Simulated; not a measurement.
Reactions of CH6AlNS (`[AlH2][NH]CS`).

Computed with an electronic-structure code on PBE0-D4/def2-TZVP structures; ΔE is electronic, products minus reactants. CCSD(T)/CBS is the MP2 limit (def2-TZVPP, def2-QZVPP) plus CCSD(T) − MP2 in def2-TZVPP, frozen cores. This one scheme is used for every species, atoms too. DFT in def2-TZVPP. No spin–orbit coupling; open shells (•) take unrestricted orbitals. Spin–orbit coupling would lower the free atoms: a little for Al, C, S. Bonds to Ge are less sure, by a few kJ/mol each and by 10 to 20 or more in all where they break to atoms, as the def2 sets lack core-valence functions. Scalar relativity is left out up to krypton. One conformer a species, not always the lowest.

```tsv
reaction	CCSD(T)/CBS(def2) (kJ/mol)
`[AlH2][NH]CS` → Al• + C• + 6 H• + N• + S•	3209
`[AlH2][NH]CS` → `C[NH][AlH][SH]`	-156
`[AlH2][NH]CS` + `OB[SiH3]` → `OB[SiH2][AlH2]` + `NCS`	?
`[AlH2][NH]CS` + `C=C1C[SiH2]1` → `[AlH2]/[CH]=C1/C[SiH2]1` + `NCS`	93
`[AlH2][NH]CS` + `NBO` → `OBNCS` + `[NH2][AlH2]`	1
`[AlH2][NH]CS` → `NC[S][AlH2]`	-10
`[AlH2][NH]CS` + `CC1C=C1` → `C[C]1([AlH2])C=C1` + `NCS`	?
`[AlH2][NH]CS` + `[NH2][GeH3]` → `SC[NH][GeH3]` + `[NH2][AlH2]`	-9
`[AlH2][NH]CS` + H₂O → `OC[NH][AlH2]` + H₂S	?
`[AlH2][NH]CS` + `SBS` → `[AlH2][S]BS` + `NCS`	2
```

Fill in the missing values. (Estimate.)

The calculation gave: `[AlH2][NH]CS` + `OB[SiH3]` → `OB[SiH2][AlH2]` + `NCS`: +96.0 kJ/mol; `[AlH2][NH]CS` + `CC1C=C1` → `C[C]1([AlH2])C=C1` + `NCS`: +123.4 kJ/mol; `[AlH2][NH]CS` + H₂O → `OC[NH][AlH2]` + H₂S: +18.2 kJ/mol.

Largest T1 diagnostic: 0.018, for Al•.

Wall times of runs on species here (3 to 12 atoms): PBE0-D4/def2-TZVPP single point (20 runs), 0.2 to 7.5 s each on 2 to 4 threads; MP2/def2-QZVPP single point (16 runs), 9 to 47 s each on 2 to 4 threads; PBE0-D4/def2-TZVP relaxation (20 runs), 0.6 to 71 s each on 2 to 4 threads; PBE0-D4/def2-TZVP vibrational analysis (16 runs), 0.8 s to 5.3 min each on 2 threads. They ran on various AMD EPYC, Arm Neoverse and Intel Xeon processors (where recorded). Some hosts were shared, and the program was a development build.
